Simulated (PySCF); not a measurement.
Work out the structure from these simulated measurements.

Formula: C4H14OSi3.

| Item | Value |
| --- | --- |
| 1H NMR | chemical shifts (computed TMS as zero) by class: 4.33 (2 H), 3.76 (3 H), 3.55 (3 H), 1.47 (6 H) ppm [GIAO PBE0/pcSseg-1] |
| Rotational structure | rotational constants A, B, C: 1.907, 0.653, 0.636 GHz [GFN2-xTB] |
| NMR, other nuclei | isotropic shieldings of nuclei other than C and H, by class: -506 (1 O), 399 (1 Si), 447 (1 Si), 465 (1 Si) ppm [GIAO PBE0/pcSseg-1] |
| 13C NMR | chemical shifts (computed TMS as zero) by class: 251.3 (1 C), 52.2 (1 C), 22.6 (2 C) ppm [GIAO PBE0/pcSseg-1] |
| Dipole | 2.46 D [PBE0/pcSseg-1] |

Electronic properties: PySCF, gas phase, density fitting. Levels stand in brackets. Isolated species at its GFN2-xTB geometry (one conformer only). GFN2-xTB frequencies show an imaginary mode (41i cm⁻¹), so this geometry is no minimum at that level. NMR classes are plain means over equivalent atoms (diastereotopic ones count apart unless rotation or inversion swaps them), as if these changed places fast.

Question: Propose a structure and show how it fits.

Answer: Numbering: `[CH3:1][C:2]([CH3:3])([SiH3:4])[C:5](=[O:6])[SiH2:7][SiH3:8]`. Its formula, C4H14OSi3, gives 1 degree of unsaturation: 0 rings and 1 π bond in the structure found. 4 carbons fall into 3 classes; from least to most shielded: carbonyl carbon [C5] (251.3 ppm), sp3 carbon bound to silicon [C2] (52.2 ppm), methyl carbon [C1/C3] (22.6 ppm, 2 C). Hydrogen classes from least to most shielded: 2 H on an SiH2 silicon, Si7 (4.33 ppm, a mean of values up to 1.0 ppm apart in this geometry), 3 H on an SiH3 silicon, Si4 (3.76 ppm), 3 H on an SiH3 silicon, Si8 (3.55 ppm), 6 H on 2 methyl carbons, C1/C3 (1.47 ppm, a mean of values up to 1.6 ppm apart in this geometry). The other shieldings belong to: -506 ppm, carbonyl oxygen [O6]; 399 ppm, SiH3 silicon [Si4]; 447 ppm, SiH2 silicon [Si7]; 465 ppm, SiH3 silicon [Si8]. The optimised geometry has point group C1 and is an asymmetric top. Structure: `CC(C)([SiH3])C(=O)[SiH2][SiH3]`. Computed isomers that give other values at the same levels: `C=C[SiH2][C@@H]([SiH3])[SiH2]OC` (13C chemical shifts (computed TMS as zero) by class: 143.2 (1 C), 142.2 (1 C), 54.2 (1 C), -11.7 (1 C) ppm); `C[SiH2]C(=O)[C@@H]([SiH3])C[SiH3]` (13C chemical shifts (computed TMS as zero) by class: 251.5 (1 C), 51.9 (1 C), 8.4 (1 C), -9.1 (1 C) ppm); `C=C[SiH2]O[SiH2][SiH](C)C` (13C chemical shifts (computed TMS as zero) by class: 146.9 (1 C), 141.6 (1 C), -5.3 (2 C) ppm). The assignments are read from this structure; whether some other isomer fits the data as well wasn't checked.

Shape of the structure used: `[CH3:1][C:2]([CH3:3])([SiH3:4])[C:5](=[O:6])[SiH2:7][SiH3:8]`: C1–C2–C5–O6 30°, C2–C5–Si7–Si8 93°.

Run times: 4 timed runs behind this (PBE0/pcSseg-1 NMR shielding; inputs of 22 atoms) needed 77 s to 2.7 min of wall time each, on one thread of various Arm Neoverse and Intel Xeon processors. The hosts were shared, so the times are rough.
